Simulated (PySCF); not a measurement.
PySCF input file for C6H8N2, SMILES c1cc(ccc1N)N, PBE/def2-TZVP. Coordinates come from a PBE0-D3(BJ)/def2-SVP optimisation. Other conformers were not sampled.

```python
import numpy as np
from pyscf import gto, scf, dft, lo
from pyscf.data import radii

mol = gto.M(
    atom='''
    N    -2.81659494   -0.08362898   -0.00000000
    C    -1.42516724   -0.01221316   -0.00000000
    C    -0.69531146   -0.00634668    1.19702963
    C     0.69531144    0.00634668    1.19702963
    C     1.42516724    0.01221316    0.00000000
    N     2.81659494    0.08362898    0.00000000
    C     0.69531146    0.00634668   -1.19702963
    C    -0.69531144   -0.00634668   -1.19702963
    H    -3.25647661    0.28377872   -0.83497716
    H    -3.25647662    0.28377872    0.83497716
    H    -1.22906590   -0.01708818    2.15175378
    H     1.22906589    0.01708818    2.15175378
    H     3.25647661   -0.28377872    0.83497716
    H     3.25647662   -0.28377872   -0.83497716
    H     1.22906590    0.01708818   -2.15175378
    H    -1.22906589   -0.01708818   -2.15175378
    ''',
    basis='def2-TZVP',
    charge=0,
    spin=0,
    symmetry=True,
    max_memory=1600,
    verbose=4,
)
mf = dft.RKS(mol, xc='pbe').density_fit(auxbasis='def2-universal-jkfit')
mf.grids.level = 3
mf.conv_tol = 1e-10
mf.max_cycle = 100
mf.kernel()
mf.analyze()

# [left out here: the lines that compute and print the populations, bond orders and multipoles]
```

It prints:

```
[...]
pop of  1 C 3px           0.00449
pop of  1 C 3py           0.00119
pop of  1 C 3pz           0.00422
pop of  1 C 4px           0.00091
pop of  1 C 4py           0.00019
pop of  1 C 4pz           0.00072
pop of  1 C 3dxy          0.00368
pop of  1 C 3dyz          0.00064
pop of  1 C 3dz^2         0.00102
pop of  1 C 3dxz          0.00098
pop of  1 C 3dx2-y2       0.00155
pop of  1 C 4dxy          0.00009
pop of  1 C 4dyz          0.00005
pop of  1 C 4dz^2         0.00064
pop of  1 C 4dxz          0.00042
pop of  1 C 4dx2-y2       0.00029
pop of  1 C 4f-3          0.00032
pop of  1 C 4f-2          0.00004
pop of  1 C 4f-1          0.00021
pop of  1 C 4f+0          0.00021
pop of  1 C 4f+1          0.00076
pop of  1 C 4f+2          0.00037
pop of  1 C 4f+3          0.00061
pop of  2 C 1s            1.99985
pop of  2 C 2s            0.97612
pop of  2 C 3s            0.00367
pop of  2 C 4s            0.00040
pop of  2 C 5s            0.00007
pop of  2 C 2px           1.04243
pop of  2 C 2py           1.06080
pop of  2 C 2pz           1.05646
pop of  2 C 3px           0.00420
pop of  2 C 3py           0.00265
pop of  2 C 3pz           0.00415
pop of  2 C 4px           0.00089
pop of  2 C 4py           0.00027
pop of  2 C 4pz           0.00081
pop of  2 C 3dxy          0.00078
pop of  2 C 3dyz          0.00045
pop of  2 C 3dz^2         0.00121
pop of  2 C 3dxz          0.00087
pop of  2 C 3dx2-y2       0.00190
pop of  2 C 4dxy          0.00011
pop of  2 C 4dyz          0.00014
pop of  2 C 4dz^2         0.00034
pop of  2 C 4dxz          0.00060
pop of  2 C 4dx2-y2       0.00017
pop of  2 C 4f-3          0.00021
pop of  2 C 4f-2          0.00003
pop of  2 C 4f-1          0.00019
pop of  2 C 4f+0          0.00018
pop of  2 C 4f+1          0.00081
pop of  2 C 4f+2          0.00043
pop of  2 C 4f+3          0.00053
pop of  3 C 1s            1.99985
pop of  3 C 2s            0.97612
pop of  3 C 3s            0.00367
pop of  3 C 4s            0.00040
pop of  3 C 5s            0.00007
pop of  3 C 2px           1.04243
pop of  3 C 2py           1.06080
pop of  3 C 2pz           1.05646
pop of  3 C 3px           0.00420
pop of  3 C 3py           0.00265
pop of  3 C 3pz           0.00415
pop of  3 C 4px           0.00089
pop of  3 C 4py           0.00027
pop of  3 C 4pz           0.00081
pop of  3 C 3dxy          0.00078
pop of  3 C 3dyz          0.00045
pop of  3 C 3dz^2         0.00121
pop of  3 C 3dxz          0.00087
pop of  3 C 3dx2-y2       0.00190
pop of  3 C 4dxy          0.00011
pop of  3 C 4dyz          0.00014
pop of  3 C 4dz^2         0.00034
pop of  3 C 4dxz          0.00060
pop of  3 C 4dx2-y2       0.00017
pop of  3 C 4f-3          0.00021
pop of  3 C 4f-2          0.00003
pop of  3 C 4f-1          0.00019
pop of  3 C 4f+0          0.00018
pop of  3 C 4f+1          0.00081
pop of  3 C 4f+2          0.00043
pop of  3 C 4f+3          0.00053
pop of  4 C 1s            1.99985
pop of  4 C 2s            0.92292
pop of  4 C 3s            0.00418
pop of  4 C 4s            0.00046
pop of  4 C 5s            0.00013
pop of  4 C 2px           0.90393
pop of  4 C 2py           1.01787
pop of  4 C 2pz           1.04102
pop of  4 C 3px           0.00449
pop of  4 C 3py           0.00119
pop of  4 C 3pz           0.00422
pop of  4 C 4px           0.00091
pop of  4 C 4py           0.00019
pop of  4 C 4pz           0.00072
pop of  4 C 3dxy          0.00368
pop of  4 C 3dyz          0.00064
pop of  4 C 3dz^2         0.00102
pop of  4 C 3dxz          0.00098
pop of  4 C 3dx2-y2       0.00155
pop of  4 C 4dxy          0.00009
pop of  4 C 4dyz          0.00005
pop of  4 C 4dz^2         0.00064
pop of  4 C 4dxz          0.00042
pop of  4 C 4dx2-y2       0.00029
pop of  4 C 4f-3          0.00032
pop of  4 C 4f-2          0.00004
pop of  4 C 4f-1          0.00021
pop of  4 C 4f+0          0.00021
pop of  4 C 4f+1          0.00076
pop of  4 C 4f+2          0.00037
pop of  4 C 4f+3          0.00061
pop of  5 N 1s            1.99989
pop of  5 N 2s            1.28477
pop of  5 N 3s            0.00422
pop of  5 N 4s            0.00080
pop of  5 N 5s            0.00002
pop of  5 N 2px           1.18414
pop of  5 N 2py           1.70551
pop of  5 N 2pz           1.22689
pop of  5 N 3px           0.00440
pop of  5 N 3py           0.01902
pop of  5 N 3pz           0.00280
pop of  5 N 4px           0.00052
pop of  5 N 4py           0.00082
pop of  5 N 4pz           0.00056
pop of  5 N 3dxy          0.00154
pop of  5 N 3dyz          0.00231
pop of  5 N 3dz^2         0.00143
pop of  5 N 3dxz          0.00026
pop of  5 N 3dx2-y2       0.00261
pop of  5 N 4dxy          0.00006
pop of  5 N 4dyz          0.00007
pop of  5 N 4dz^2         0.00007
pop of  5 N 4dxz          0.00032
pop of  5 N 4dx2-y2       0.00019
pop of  5 N 4f-3          0.00024
pop of  5 N 4f-2          0.00011
pop of  5 N 4f-1          0.00039
pop of  5 N 4f+0          0.00005
pop of  5 N 4f+1          0.00062
pop of  5 N 4f+2          0.00011
pop of  5 N 4f+3          0.00033
pop of  6 C 1s            1.99985
pop of  6 C 2s            0.97612
pop of  6 C 3s            0.00367
pop of  6 C 4s            0.00040
pop of  6 C 5s            0.00007
pop of  6 C 2px           1.04243
pop of  6 C 2py           1.06080
pop of  6 C 2pz           1.05646
pop of  6 C 3px           0.00420
pop of  6 C 3py           0.00265
pop of  6 C 3pz           0.00415
pop of  6 C 4px           0.00089
pop of  6 C 4py           0.00027
pop of  6 C 4pz           0.00081
pop of  6 C 3dxy          0.00078
pop of  6 C 3dyz          0.00045
pop of  6 C 3dz^2         0.00121
pop of  6 C 3dxz          0.00087
pop of  6 C 3dx2-y2       0.00190
pop of  6 C 4dxy          0.00011
pop of  6 C 4dyz          0.00014
pop of  6 C 4dz^2         0.00034
pop of  6 C 4dxz          0.00060
pop of  6 C 4dx2-y2       0.00017
pop of  6 C 4f-3          0.00021
pop of  6 C 4f-2          0.00003
pop of  6 C 4f-1          0.00019
pop of  6 C 4f+0          0.00018
pop of  6 C 4f+1          0.00081
pop of  6 C 4f+2          0.00043
pop of  6 C 4f+3          0.00053
pop of  7 C 1s            1.99985
pop of  7 C 2s            0.97612
pop of  7 C 3s            0.00367
pop of  7 C 4s            0.00040
pop of  7 C 5s            0.00007
pop of  7 C 2px           1.04243
pop of  7 C 2py           1.06080
pop of  7 C 2pz           1.05646
pop of  7 C 3px           0.00420
pop of  7 C 3py           0.00265
pop of  7 C 3pz           0.00415
pop of  7 C 4px           0.00089
pop of  7 C 4py           0.00027
pop of  7 C 4pz           0.00081
pop of  7 C 3dxy          0.00078
pop of  7 C 3dyz          0.00045
pop of  7 C 3dz^2         0.00121
pop of  7 C 3dxz          0.00087
pop of  7 C 3dx2-y2       0.00190
pop of  7 C 4dxy          0.00011
pop of  7 C 4dyz          0.00014
pop of  7 C 4dz^2         0.00034
pop of  7 C 4dxz          0.00060
pop of  7 C 4dx2-y2       0.00017
pop of  7 C 4f-3          0.00021
pop of  7 C 4f-2          0.00003
pop of  7 C 4f-1          0.00019
pop of  7 C 4f+0          0.00018
pop of  7 C 4f+1          0.00081
pop of  7 C 4f+2          0.00043
pop of  7 C 4f+3          0.00053
pop of  8 H 1s            0.75705
pop of  8 H 2s            0.00533
pop of  8 H 3s            0.00415
pop of  8 H 2px           0.00033
pop of  8 H 2py           0.00173
pop of  8 H 2pz           0.00046
pop of  9 H 1s            0.75705
pop of  9 H 2s            0.00533
pop of  9 H 3s            0.00415
pop of  9 H 2px           0.00033
pop of  9 H 2py           0.00173
pop of  9 H 2pz           0.00046
pop of  10 H 1s           0.88199
pop of  10 H 2s           0.00428
pop of  10 H 3s           0.00245
pop of  10 H 2px          0.00016
pop of  10 H 2py          0.00030
pop of  10 H 2pz          0.00056
pop of  11 H 1s           0.88199
pop of  11 H 2s           0.00428
pop of  11 H 3s           0.00245
pop of  11 H 2px          0.00016
pop of  11 H 2py          0.00030
pop of  11 H 2pz          0.00056
pop of  12 H 1s           0.75705
pop of  12 H 2s           0.00533
pop of  12 H 3s           0.00415
pop of  12 H 2px          0.00033
pop of  12 H 2py          0.00173
pop of  12 H 2pz          0.00046
pop of  13 H 1s           0.75705
pop of  13 H 2s           0.00533
pop of  13 H 3s           0.00415
pop of  13 H 2px          0.00033
pop of  13 H 2py          0.00173
pop of  13 H 2pz          0.00046
pop of  14 H 1s           0.88199
pop of  14 H 2s           0.00428
pop of  14 H 3s           0.00245
pop of  14 H 2px          0.00016
pop of  14 H 2py          0.00030
pop of  14 H 2pz          0.00056
pop of  15 H 1s           0.88199
pop of  15 H 2s           0.00428
pop of  15 H 3s           0.00245
pop of  15 H 2px          0.00016
pop of  15 H 2py          0.00030
pop of  15 H 2pz          0.00056
 [note: PySCF takes these on meta-Lowdin orbitals]
 ** Mulliken atomic charges  **
charge of    0N =     -0.44506
charge of    1C =      0.08604
charge of    2C =     -0.16172
charge of    3C =     -0.16172
charge of    4C =      0.08604
charge of    5N =     -0.44506
charge of    6C =     -0.16172
charge of    7C =     -0.16172
charge of    8H =      0.23096
charge of    9H =      0.23096
charge of   10H =      0.11027
charge of   11H =      0.11027
charge of   12H =      0.23096
charge of   13H =      0.23096
charge of   14H =      0.11027
charge of   15H =      0.11027
Dipole moment(X, Y, Z, Debye): -0.00000,  0.00000, -0.00000
Mulliken charges [-0.4257  0.2541 -0.2126 -0.2126  0.2541 -0.4257 -0.2126 -0.2126  0.2186
  0.2186  0.0798  0.0798  0.2186  0.2186  0.0798  0.0798] spin [0. 0. 0. 0. 0. 0. 0. 0. 0. 0. 0. 0. 0. 0. 0. 0.]
lowdin charges [-0.051  -0.2706 -0.1426 -0.1426 -0.2706 -0.051  -0.1426 -0.1426  0.1608
  0.1608  0.1425  0.1425  0.1608  0.1608  0.1425  0.1425] spin [0. 0. 0. 0. 0. 0. 0. 0. 0. 0. 0. 0. 0. 0. 0. 0.]
meta_lowdin charges [-0.4451  0.086  -0.1617 -0.1617  0.086  -0.4451 -0.1617 -0.1617  0.231
  0.231   0.1103  0.1103  0.231   0.231   0.1103  0.1103] spin [0. 0. 0. 0. 0. 0. 0. 0. 0. 0. 0. 0. 0. 0. 0. 0.]
IAO charges [-0.5194  0.0914 -0.1899 -0.1899  0.0914 -0.5194 -0.1899 -0.1899  0.2644
  0.2644  0.1395  0.1395  0.2644  0.2644  0.1395  0.1395] spin [0. 0. 0. 0. 0. 0. 0. 0. 0. 0. 0. 0. 0. 0. 0. 0.]
bond order N1-C2: Mayer 1.046, Wiberg (Lowdin) 1.521
bond order N1-C3: Mayer 0.042, Wiberg (Lowdin) 0.174
bond order C2-C3: Mayer 1.369, Wiberg (Lowdin) 1.466
bond order C2-C4: Mayer 0.022, Wiberg (Lowdin) 0.233
bond order C3-C4: Mayer 1.503, Wiberg (Lowdin) 1.612
bond order C3-C5: Mayer 0.022, Wiberg (Lowdin) 0.233
bond order C4-C5: Mayer 1.369, Wiberg (Lowdin) 1.466
bond order C4-N6: Mayer 0.042, Wiberg (Lowdin) 0.174
bond order C5-N6: Mayer 1.046, Wiberg (Lowdin) 1.521
bond order C2-C7: Mayer 0.022, Wiberg (Lowdin) 0.233
bond order C3-C7: Mayer 0.068, Wiberg (Lowdin) 0.110
bond order C4-C7: Mayer 0.057, Wiberg (Lowdin) 0.233
bond order C5-C7: Mayer 1.369, Wiberg (Lowdin) 1.466
bond order N6-C7: Mayer 0.042, Wiberg (Lowdin) 0.174
bond order N1-C8: Mayer 0.042, Wiberg (Lowdin) 0.174
bond order C2-C8: Mayer 1.369, Wiberg (Lowdin) 1.466
bond order C3-C8: Mayer 0.057, Wiberg (Lowdin) 0.233
bond order C4-C8: Mayer 0.068, Wiberg (Lowdin) 0.110
bond order C5-C8: Mayer 0.022, Wiberg (Lowdin) 0.233
bond order C7-C8: Mayer 1.503, Wiberg (Lowdin) 1.612
bond order N1-H9: Mayer 0.924, Wiberg (Lowdin) 0.932
bond order N1-H10: Mayer 0.924, Wiberg (Lowdin) 0.932
bond order C3-H11: Mayer 0.961, Wiberg (Lowdin) 0.820
bond order C4-H12: Mayer 0.961, Wiberg (Lowdin) 0.820
bond order N6-H13: Mayer 0.924, Wiberg (Lowdin) 0.932
bond order N6-H14: Mayer 0.924, Wiberg (Lowdin) 0.932
bond order C7-H15: Mayer 0.961, Wiberg (Lowdin) 0.820
bond order C8-H16: Mayer 0.961, Wiberg (Lowdin) 0.820
dipole / D [ 0. -0.  0.] traceless quadrupole (Buckingham) / D A [[ 11.4965 -11.0371   0.    ]
 [-11.0371 -14.2703  -0.    ]
 [  0.      -0.       2.7738]]
ESP charges [-0.7924  0.3904 -0.3102 -0.3102  0.3904 -0.7924 -0.3102 -0.3102  0.3342
  0.3342  0.177   0.177   0.3342  0.3342  0.177   0.177 ]
```

The calculation finished and met its thresholds.

Cost: roughly 90 core-seconds.
